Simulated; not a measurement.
A set of 12 reactions (ligand exchange), with CCSD(T)/CBS values in kJ/mol:

```json
{"reaction": "`B[CH2][GeH3]` + `OC(F)Cl` → `BOC(F)Cl` + `[CH3][GeH3]`", "ΔE": "-102.5"}
{"reaction": "`O=C=N[Si](Cl)(Cl)Cl` + `S[SiH2]Cl` → `Cl[SiH2]S[Si](Cl)(Cl)Cl` + `N=C=O`", "ΔE": "29.0"}
{"reaction": "`[SiH3][SiH]1CS1` + `BN[SiH2]F` → `BN([SiH3])[SiH2]F` + `C1[SiH2]S1`", "ΔE": "-30.8"}
{"reaction": "`C[NH][InH][F]` + H–F → `[F][InH][F]` + CH₃NH₂", "ΔE": "-37.3"}
{"reaction": "`NB(F)S` + `O[SiH3]` → `FB(S)O[SiH3]` + NH₃", "ΔE": "-24.5"}
{"reaction": "`[SiH3][Si]1([SiH3])BC1` + `[OH][Ge][OH]` → `[OH][Ge][O][SiH3]` + `[SiH3][SiH]1BC1`", "ΔE": "-90.6"}
{"reaction": "`C[SiH2]/C=C/[SiH3]` + `O[SiH3]` → `C[SiH2]O[SiH3]` + `C=C[SiH3]`", "ΔE": "-111.8"}
{"reaction": "`[CH3][Al]([OH])[O][SiH3]` + `[SiH3][NH][AlH][Cl]` → `[SiH3][N]([SiH3])[AlH][Cl]` + `[CH3][Al]([OH])[OH]`", "ΔE": "54.4"}
{"reaction": "`[F][AlH][SbH2]` + `[OH][GaH2]` → `[GaH2][O][SbH2]` + `[F][AlH2]`", "ΔE": "62.5"}
{"reaction": "`C=[C]([AlH2])[SiH2]S` + `C=CCO` → `C=CC[O][AlH2]` + `C=C[SiH2]S`", "ΔE": "-105.6"}
{"reaction": "`CC#C[SiH2]C` + `BNC` → `BN(C)[SiH2]C` + `C#CC`", "ΔE": "1.6"}
{"reaction": "`O[SiH2]B(O)F` + `O[SiH2]S` → `O[SiH2]O[SiH2]S` + `OBF`", "ΔE": "-163.5"}
```

Computed with an electronic-structure code on PBE0-D4/def2-TZVP structures; ΔE is electronic, products minus reactants. CCSD(T)/CBS is the MP2 limit (def2-TZVPP, def2-QZVPP) plus CCSD(T) − MP2 in def2-TZVPP, frozen cores. This one scheme is used for every species. DFT in def2-TZVPP. B3LYP here is the variant with VWN-RPA as its local correlation; programs differ in this. def2 core potentials past Kr. For Ga, Ge, In, Sb outer-core shells are correlated without core-valence functions, which leaves a few kJ/mol of doubt a bond. Scalar relativity is left out up to krypton. One conformer a species, not always the lowest. Close contacts that the SMILES don't draw, and that count in the energies: S···Al 2.57 Å in `C=[C]([AlH2])[SiH2]S`.

Problem. Give the mean, mean absolute and largest difference (level minus CCSD(T)/CBS, kJ/mol) for: PBE-D4, r2SCAN-D4, B3LYP-D4, ωB97X-V, ωB97M-V, B2PLYP, PBE, B3LYP, HF/def2-TZVPP, MP2/def2-TZVPP, CCSD/def2-TZVPP, MP2/def2-QZVPP, HF/CBS(def2), MP2/CBS(def2). (Estimate.)

Solution. Computed: 
```
          level  mean  mean absolute  largest
         PBE-D4   9.0           13.9     25.4
      r2SCAN-D4   2.8            5.4    -14.5
       B3LYP-D4  -1.3            3.6    -12.1
        ωB97X-V  -0.3            3.5    -14.8
        ωB97M-V  -1.0            2.2    -11.8
         B2PLYP  -0.7            6.2    -12.3
            PBE  10.7           13.6     28.5
          B3LYP   1.4            9.3    -19.7
  HF/def2-TZVPP  -7.8           19.5     36.2
 MP2/def2-TZVPP  -0.8            2.6     -7.3
CCSD/def2-TZVPP  -0.6            3.8     12.4
 MP2/def2-QZVPP  -1.5            2.6     -8.4
   HF/CBS(def2)  -9.3           21.3     37.6
  MP2/CBS(def2)  -1.1            3.0     -7.9
```

The largest T1 diagnostic in the set is 0.018, for `N=C=O` (customary mark 0.02).

CCSD(T)/CBS is a level of theory with its own doubt, and the functionals carry their triple-zeta basis error, so these figures describe this set and don't rank the functionals.

Wall-clock times of runs on species here (2 to 15 atoms): PBE-D4/def2-TZVPP single point (47 runs), 0.2 to 9.5 s each on 2 to 4 threads, plus one NVIDIA H100 GPU for 2 of the runs; B3LYP-D4/def2-TZVPP single point (47 runs), 0.25 to 11 s each on 2 to 4 threads, plus one NVIDIA H100 GPU for 2 of the runs; wB97X-V/def2-TZVPP single point (47 runs), 0.4 to 15 s each on 2 to 4 threads, plus one NVIDIA H100 GPU for 2 of the runs; CCSD(T)/def2-QZVPP single point (8 runs), 0.75 to 80 s each on 2 to 4 threads, plus one NVIDIA H100 GPU for 3 of the runs; PBE0-D4/def2-TZVP relaxation (47 runs), 0.76 s to 2.2 min each on 2 to 4 threads, plus one NVIDIA H100 GPU for 2 of the runs; PBE0-D4/def2-TZVP vibrational analysis (41 runs), 1.2 s to 6.1 min each on 2 to 4 threads, plus one NVIDIA H100 GPU for one of the runs. They ran on various AMD EPYC, Arm Neoverse and Intel Xeon processors (where recorded). Some hosts and some GPUs were shared, so the times are rough. The program was a development build.
